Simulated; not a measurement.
Two members of one family (Series Cp2HfX2), computed with an electronic-structure code in the gas phase; def2 core potentials for Hf, no spin–orbit coupling. The two geometries come from different levels. Binding counts from free atoms in the multiplicity of their measured ground term, without zero-point energy. Sets without diffuse functions give affinities that are too small. Names give formal oxidation states. A dash marks a value that wasn't run or was left out as unsound. The structures are stationary points that may keep the symmetry of their start. Remarks come from the PBE and PBE0 runs and from stability tests at other levels; not every state was tested. A HOMO above zero means that the electron is unbound at that level and held by the basis, or that self-interaction error raises the level; the energy of removing that electron tells which. HOMO above LUMO (over both spins in singlets and doublets, within one spin in higher multiplets; at PBE or PBE0), or a gap under 0.15 eV within one spin, warns that the state may not be the lowest or that an electron is smeared out.

First: HfCp2(NCS)2 (singlet, charge 0, PBE-D4/def2-SVP geometry).

Cartesian coordinates in Å:
```
Hf -0.111 -0.084 -0.164
C 2.182 0.757 0.492
C 1.943 1.240 -0.827
C 1.911 0.113 -1.709
C 2.123 -1.058 -0.935
C 2.271 -0.669 0.431
H 2.291 1.372 1.394
H 1.810 2.288 -1.120
H 1.728 0.149 -2.789
H 2.134 -2.087 -1.314
H 2.453 -1.344 1.278
C -0.399 0.253 2.321
C -1.406 -0.676 1.942
C -2.328 -0.005 1.081
C -1.901 1.349 0.949
C -0.702 1.510 1.700
H 0.447 0.050 2.989
H -1.456 -1.731 2.236
H -3.201 -0.457 0.595
H -2.392 2.120 0.345
H -0.132 2.441 1.809
N -0.996 0.851 -1.810
C -1.475 1.463 -2.739
S -2.105 2.267 -3.961
N -0.608 -2.074 -0.564
C -0.870 -3.247 -0.714
S -1.211 -4.791 -0.912
```

```tsv
level	HOMO (eV)	LUMO (eV)	gap (eV)	vertical IE (eV)	vertical EA (eV)	vertical triplet (eV)	binding per atom (eV)
PBE-D4/def2-SVP	-5.61	-2.84	2.77	–	–	–	5.36
PBE-D4/def2-TZVP	-5.69	-2.91	2.78	7.60	1.07	2.80	5.30
r2SCAN-D4/def2-TZVP	-5.91	-2.80	3.11	–	–	2.98	5.13
PBE0-D4/def2-SVP	-6.68	-2.18	4.50	–	–	–	5.22
PBE0-D4/def2-TZVP	-6.71	-2.20	4.51	8.03	1.04	3.28	5.17
```

Metal–donor distances: 10 × C 2.52 to 2.56 Å, 2 × N 2.09 Å. Remarks: gap within one spin near zero at PBE or PBE0 (+1 doublet), HOMO above zero (-1 doublet), gap within one spin near zero at PBE or PBE0 (triplet).

Second: HfCp2Ph2 (singlet, charge 0, r2SCAN-D4/def2-SVP geometry).

Cartesian coordinates in Å:
```
Hf 0.264 -0.597 0.543
C -0.428 0.763 2.577
C 0.836 1.275 2.193
C 1.806 0.255 2.388
C 1.143 -0.888 2.900
C -0.244 -0.585 3.000
H -1.375 1.299 2.540
H 1.033 2.269 1.792
H 2.870 0.337 2.162
H 1.614 -1.834 3.170
H -1.022 -1.259 3.362
C 1.594 -2.674 0.113
C 1.242 -2.205 -1.181
C -0.163 -2.317 -1.319
C -0.686 -2.877 -0.124
C 0.398 -3.104 0.761
H 2.602 -2.726 0.528
H 1.926 -1.808 -1.930
H -0.752 -2.005 -2.183
H -1.739 -3.070 0.082
H 0.328 -3.543 1.757
C -1.885 -0.048 0.009
C -2.123 0.429 -1.300
C -3.406 0.764 -1.755
C -4.509 0.605 -0.911
C -4.314 0.115 0.383
C -3.023 -0.196 0.830
H -1.288 0.551 -2.003
H -3.543 1.143 -2.772
H -5.515 0.858 -1.262
H -5.171 -0.020 1.053
H -2.916 -0.571 1.856
C 1.536 0.811 -0.724
C 0.954 2.033 -1.133
C 1.669 2.998 -1.853
C 3.011 2.778 -2.175
C 3.626 1.588 -1.768
C 2.894 0.627 -1.061
H -0.092 2.257 -0.880
H 1.176 3.927 -2.157
H 3.576 3.530 -2.735
H 4.679 1.408 -2.007
H 3.416 -0.292 -0.762
```

Q: What does the change do? Estimate second minus first.

A: 
| level | Δ HOMO (eV) | Δ LUMO (eV) | Δ gap (eV) | Δ vertical IE (eV) | Δ vertical EA (eV) | Δ vertical triplet (eV) | Δ binding per atom (eV) |
| --- | --- | --- | --- | --- | --- | --- | --- |
| PBE-D4/def2-SVP | 0.11 | 0.66 | 0.54 | – | – | – | -0.02 |
| PBE-D4/def2-TZVP | 0.17 | 0.69 | 0.52 | -0.27 | -0.64 | 0.48 | -0.03 |
| r2SCAN-D4/def2-TZVP | 0.24 | 0.73 | 0.49 | – | – | 0.46 | 0.00 |
| PBE0-D4/def2-SVP | 0.25 | 0.81 | 0.57 | – | – | – | 0.03 |
| PBE0-D4/def2-TZVP | 0.30 | 0.83 | 0.53 | -0.37 | -0.76 | 0.45 | 0.01 |

Metal–donor distances: 12 × C 2.28 to 2.57 Å. Remarks: restricted SCF unstable in HF, gap within one spin near zero at PBE or PBE0 (+1 doublet), HOMO above zero (-1 doublet), gap within one spin near zero at PBE or PBE0 (triplet).

Wall time of the runs: PBE-D4/def2-SVP single point (2 runs, 27 to 43 atoms), 2.5 to 4 s each; PBE0-D4/def2-SVP single point (2 runs, 27 to 43 atoms), 2.5 to 5.5 s each; PBE-D4/def2-TZVP single point (8 runs, 27 to 43 atoms), 4.1 to 19 s each; PBE0-D4/def2-TZVP single point (8 runs, 27 to 43 atoms), 4.3 to 21 s each; r2SCAN-D4/def2-TZVP single point (4 runs, 27 to 43 atoms), 3.9 to 25 s each; r2SCAN-D4/def2-SVP relaxation (43 atoms), 33 s; PBE-D4/def2-SVP relaxation (27 atoms), 36 s. They ran on one NVIDIA H100 GPU, with 2 threads of AMD EPYC 7R13. Launch command of the longest: `dft run in.yaml --threads 2 --pin off --events-out ev --progress --plain --max-ram 22528MiB --backend cuda --devices 0, --max-vram 18GiB`. Each time covers all that its run computed. The hosts and some GPUs were shared with other jobs. The program was a development build.
